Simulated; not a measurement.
The numbers below are computed, except where a source is named.
Valence configurations of Mc (all share [Rn]). Level of theory: Dirac Kohn-Sham, PBE, spin-unpolarised, spherical densities, finite nucleus; open shells fill j = l - 1/2 first; Fermi nuclear charge, rms radius 6.1 fm (estimated from 0.836 A^(1/3) + 0.57 fm) (a radial shooting solver on a logarithmic mesh with Libxc functionals). Energies are relative to 5f14 6d10 7s2 7p3; eigenvalues in eV.

| valence | E (eV) | e(5f5/2) | e(5f7/2) | e(6d3/2) | e(6d5/2) | e(7p1/2) |
|---|---|---|---|---|---|---|
| 5f14 6d10 7s2 7p3 | 0.000 | -112.55 | -104.61 | -22.515 | -17.632 | -7.359 |
| 5f14 6d10 7s1.5 7p3.5 | 7.196 | -113.98 | -106.04 | -23.822 | -18.897 | -8.178 |
| 5f14 6d10 7s1 7p4 | 14.637 | -115.35 | -107.41 | -25.059 | -20.091 | -8.940 |
| 5f14 6d10 7s0.5 7p4.5 | 22.306 | -116.66 | -108.73 | -26.240 | -21.230 | -9.656 |
| 5f14 6d10 7p5 | 30.190 | -117.94 | -110.01 | -27.377 | -22.324 | -10.337 |
| 5f14 6d8 7s2 7p5 | 35.332 | -122.26 | -114.31 | -30.046 | -24.749 | -11.148 |
| 5f14 6d7.5 7s2 7p5.5 | 45.739 | -124.64 | -116.69 | -31.833 | -26.434 | -12.016 |
| 5f13.5 6d10 7s2 7p3.5 | 52.410 | -118.71 | -110.69 | -25.243 | -20.111 | -8.440 |
| 5f14 6d7 7s2 7p6 | 56.757 | -127.01 | -119.06 | -33.594 | -28.092 | -12.864 |
| 5f13 6d10 7s2 7p4 | 107.60 | -124.89 | -116.78 | -27.959 | -22.579 | -9.490 |

A standard periodic table (an extrapolation for this element) lists [Rn] 5f14 6d10 7s2 7p3 as the ground configuration; this level of theory agrees among the configurations tried. The energies are those of spherical spin-averaged densities, not of single terms.

Cost: 10 timed runs behind this needed 0.31 to 0.36 s of wall time each (median 0.33 s), on one thread (processor not recorded).
